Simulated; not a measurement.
All-electron atom: Bh10+ in [Rn] 5f11.

Method: scalar-relativistic Kohn-Sham, PBEsol, spin-polarised, spherical densities, finite nucleus; open shells are filled with parallel spins first (spin-orbit coupling, left out, can overturn this in heavy ions); Fermi nuclear charge, rms radius 5.97 fm (estimated from 0.836 A^(1/3) + 0.57 fm); computed with a radial shooting solver on a logarithmic mesh with Libxc functionals.

Energy parts (hartree):
| part | energy |
|---|---|
| total | -41443.0794 |
| kinetic | 52857.3115 |
| electron-nucleus | -108080.1980 |
| Hartree | 14389.2327 |
| exchange-correlation | -609.4255 |

Orbitals (lengths in bohr, moments of r in powers of bohr; <r^-3> diverges for s and p1/2):
1s down: occ. 1; eigenvalue (hartree) -6246.633; <r> 0.01069; <1/r> 166.8; <r^4> 8.315e-08
1s up: occ. 1; eigenvalue (hartree) -6246.633; <r> 0.01069; <1/r> 166.8; <r^4> 8.315e-08
2s up: occ. 1; eigenvalue (hartree) -1248.593; <r> 0.04484; <1/r> 39.40; <r^4> 0.00001045
2s down: occ. 1; eigenvalue (hartree) -1248.592; <r> 0.04484; <1/r> 39.40; <r^4> 0.00001045
2p up: occ. 3; eigenvalue (hartree) -969.3347; <r> 0.04412; <r^-3> 93200; <1/r> 29.46; <r^4> 0.00001161
2p down: occ. 3; eigenvalue (hartree) -969.3332; <r> 0.04412; <r^-3> 93200; <1/r> 29.46; <r^4> 0.00001161
3s up: occ. 1; eigenvalue (hartree) -334.7033; <r> 0.1165; <1/r> 14.21; <r^4> 0.0003693
3s down: occ. 1; eigenvalue (hartree) -334.6773; <r> 0.1165; <1/r> 14.21; <r^4> 0.0003692
3p up: occ. 3; eigenvalue (hartree) -259.6333; <r> 0.1247; <r^-3> 24040; <1/r> 11.50; <r^4> 0.0005121
3p down: occ. 3; eigenvalue (hartree) -259.6048; <r> 0.1247; <r^-3> 24040; <1/r> 11.50; <r^4> 0.0005120
3d up: occ. 5; eigenvalue (hartree) -209.4279; <r> 0.1146; <r^-3> 2256; <1/r> 10.43; <r^4> 0.0004075
3d down: occ. 5; eigenvalue (hartree) -209.4047; <r> 0.1146; <r^-3> 2257; <1/r> 10.43; <r^4> 0.0004075
4s up: occ. 1; eigenvalue (hartree) -97.33177; <r> 0.2489; <1/r> 6.230; <r^4> 0.006970
4s down: occ. 1; eigenvalue (hartree) -97.31416; <r> 0.2489; <1/r> 6.229; <r^4> 0.006970
4p up: occ. 3; eigenvalue (hartree) -72.97249; <r> 0.2757; <r^-3> 6835; <1/r> 5.192; <r^4> 0.01076
4p down: occ. 3; eigenvalue (hartree) -72.95735; <r> 0.2757; <r^-3> 6834; <1/r> 5.192; <r^4> 0.01076
4d up: occ. 5; eigenvalue (hartree) -53.84645; <r> 0.2846; <r^-3> 601.0; <1/r> 4.663; <r^4> 0.01310
4d down: occ. 5; eigenvalue (hartree) -53.82933; <r> 0.2846; <r^-3> 601.0; <1/r> 4.663; <r^4> 0.01308
4f up: occ. 7; eigenvalue (hartree) -35.41995; <r> 0.2718; <r^-3> 140.6; <1/r> 4.316; <r^4> 0.01234
4f down: occ. 7; eigenvalue (hartree) -35.39420; <r> 0.2717; <r^-3> 140.6; <1/r> 4.316; <r^4> 0.01232
5s up: occ. 1; eigenvalue (hartree) -28.48530; <r> 0.4954; <1/r> 2.935; <r^4> 0.1043
5s down: occ. 1; eigenvalue (hartree) -28.41384; <r> 0.4950; <1/r> 2.939; <r^4> 0.1040
5p up: occ. 3; eigenvalue (hartree) -20.45038; <r> 0.5667; <r^-3> 1897; <1/r> 2.447; <r^4> 0.1822
5p down: occ. 3; eigenvalue (hartree) -20.36394; <r> 0.5663; <r^-3> 1902; <1/r> 2.450; <r^4> 0.1819
5d up: occ. 5; eigenvalue (hartree) -13.59176; <r> 0.6406; <r^-3> 146.3; <1/r> 2.090; <r^4> 0.3146
5d down: occ. 5; eigenvalue (hartree) -13.49957; <r> 0.6405; <r^-3> 146.5; <1/r> 2.092; <r^4> 0.3151
6s up: occ. 1; eigenvalue (hartree) -9.17770; <r> 1.000; <1/r> 1.358; <r^4> 1.690
6s down: occ. 1; eigenvalue (hartree) -9.11275; <r> 1.003; <1/r> 1.353; <r^4> 1.711
5f up: occ. 7; eigenvalue (hartree) -7.20078; <r> 0.7729; <r^-3> 24.38; <1/r> 1.671; <r^4> 0.7689
5f down: occ. 4; eigenvalue (hartree) -7.11270; <r> 0.7751; <r^-3> 24.30; <1/r> 1.667; <r^4> 0.7824
6p up: occ. 3; eigenvalue (hartree) -6.87895; <r> 1.189; <r^-3> 432.6; <1/r> 1.108; <r^4> 3.384
6p down: occ. 3; eigenvalue (hartree) -6.83448; <r> 1.193; <r^-3> 426.7; <1/r> 1.102; <r^4> 3.436

The highest occupied level is 6p down at -185.98 eV. The spin density at the nucleus is -22.63 e/bohr^3 (1s 0.03, 2s -7.11, 3s -39.40, 4s 32.91, 5s -97.64, 6s 88.58).

The run behind this needed 0.34 s of wall time on one thread (processor not recorded).
